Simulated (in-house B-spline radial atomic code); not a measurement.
Ionisation energies along the 68-electron series, configuration [Xe] 4f14, as differences of self-consistent energies. NIST's values go from ground level to ground level; the uncertainty of those that are theory runs from under 0.1 % in few-electron ions to several per cent in heavy many-electron ones. Computed with a radial B-spline atomic code at the basis-set limit: non-relativistic Hartree-Fock, average of the configuration, point nuclei.

For ions that NIST doesn't list, the configuration is carried over from the isoelectronic series.

This level leaves out relativity, spin-orbit splitting included, which matters for heavy ions.

| ion | configuration after | ionisation energy (eV) | IE/(q+1)² (eV) | -ε less Coulomb ΔSCF (eV) | tabulated value (eV) | tabulated kind | computed minus tabulated (eV) |
| --- | --- | --- | --- | --- | --- | --- | --- |
| Es31+ | [Kr] 4d10 4f14 5s2 5p5 | 1038.4 | 1.0141 | 0.5514 | 1060 | tabulated theory | -21.6 |
| Fm32+ | [Kr] 4d10 4f14 5s2 5p5 | ? | ? | ? | ? | tabulated theory | ? |
| Md33+ | [Kr] 4d10 4f14 5s2 5p5 | 1142.8 | 0.98856 | 0.55073 | 1160 | tabulated theory | -17.2 |
| No34+ | [Kr] 4d10 4f14 5s2 5p5 | 1196.6 | 0.97683 | 0.5505 | 1220 | tabulated theory | -23.4 |
| Lr35+ | [Kr] 4d10 4f14 5s2 5p5 | 1251.6 | 0.96573 | 0.55035 | 1280 | tabulated theory | -28.4 |
| Rf36+ | [Kr] 4d10 4f14 5s2 5p5 | 1307.7 | 0.95519 | 0.55026 | - | - | - |
| Db37+ | [Kr] 4d10 4f14 5s2 5p5 | ? | ? | ? | - | - | - |
| Sg38+ | [Kr] 4d10 4f14 5s2 5p5 | 1423.1 | 0.93566 | 0.55022 | - | - | - |
| Bh39+ | [Kr] 4d10 4f14 5s2 5p5 | ? | ? | ? | - | - | - |
| Hs40+ | [Kr] 4d10 4f14 5s2 5p5 | 1543.1 | 0.91794 | 0.55036 | - | - | - |
| Mt41+ | [Kr] 4d10 4f14 5s2 5p5 | 1604.7 | 0.90968 | 0.55049 | - | - | - |

Question: Fill in the row of Fm32+.

Answer: ionisation energy (eV): 1090.0; IE/(q+1)² (eV): 1.001; -ε less Coulomb ΔSCF (eV): 0.55102; tabulated value (eV): 1110; computed minus tabulated (eV): -20.0.

Question: Fill in the row of Db37+.

Answer: ionisation energy (eV): 1364.8; IE/(q+1)² (eV): 0.94518; -ε less Coulomb ΔSCF (eV): 0.55022.

Question: Fill in the row of Bh39+.

Answer: ionisation energy (eV): 1482.5; IE/(q+1)² (eV): 0.92659; -ε less Coulomb ΔSCF (eV): 0.55027.

Cost: 22 timed runs behind this needed 0.06 to 0.11 s of wall time each (median 0.1 s), on one thread (processor not recorded).
